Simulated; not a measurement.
All-electron atom: Cm IV in [Rn] 5f7.

Calculated with a radial shooting solver on a logarithmic mesh with Libxc functionals: Dirac Kohn-Sham, Slater X-alpha with alpha = 0.787, spin-unpolarised, spherical densities, point nucleus; open shells fill j = l - 1/2 first.

Energy parts (hartree):
total: -31428.3885
kinetic: 39579.0457
electron-nucleus: -81996.0091
Hartree: 11571.1544
exchange: -582.5795

Orbitals (lengths in bohr, moments of r in powers of bohr):
orbital  occ.  eigenvalue (hartree)       <r^4>  small-component weight
1s1/2       2             -4732.574   1.548e-07                1.41e-01
2s1/2       2             -900.3260  0.00002052                3.36e-02
2p1/2       2             -869.6145  0.00001158                3.37e-02
2p3/2       4             -694.7814  0.00002359                2.80e-02
3s1/2       2             -231.4171   0.0007283                1.16e-02
3p1/2       2             -217.4186   0.0006125                1.16e-02
3p3/2       4             -176.6360    0.001027                9.87e-03
3d3/2       4             -154.8266   0.0006414                9.77e-03
3d5/2       6             -146.7513   0.0007416                9.36e-03
4s1/2       2             -61.28666     0.01443                4.29e-03
4p1/2       2             -54.89002     0.01452                4.19e-03
4p3/2       4             -43.99977     0.02309                3.53e-03
4d3/2       4             -33.92606     0.02352                3.32e-03
4d5/2       6             -31.95037     0.02665                3.17e-03
4f5/2       6             -18.65833     0.02617                2.83e-03
4f7/2       8             -18.12259     0.02777                2.77e-03
5s1/2       2             -14.68852      0.2447                1.45e-03
5p1/2       2             -12.11486      0.2876                1.35e-03
5p3/2       4              -9.38268      0.4629                1.11e-03
5d3/2       4              -5.62591      0.7395                9.04e-04
5d5/2       6              -5.21735      0.8510                8.51e-04
5f5/2       6              -1.19345       5.352                4.39e-04
5f7/2       1              -1.13924       6.008                4.19e-04
6s1/2       2              -2.97099       5.648                3.59e-04
6p1/2       2              -2.20067       8.760                2.92e-04
6p3/2       4              -1.74127       15.50                2.19e-04

The highest occupied level is 5f7/2 at -31.000 eV. Summed over all electrons, <r^2> = 49.18 bohr^2, which gives a Langevin (diamagnetic) susceptibility term of -38.9 x 10^-6 cm^3/mol.

Run time: the run behind this took 0.28 s (wall time) on one thread (processor not recorded).
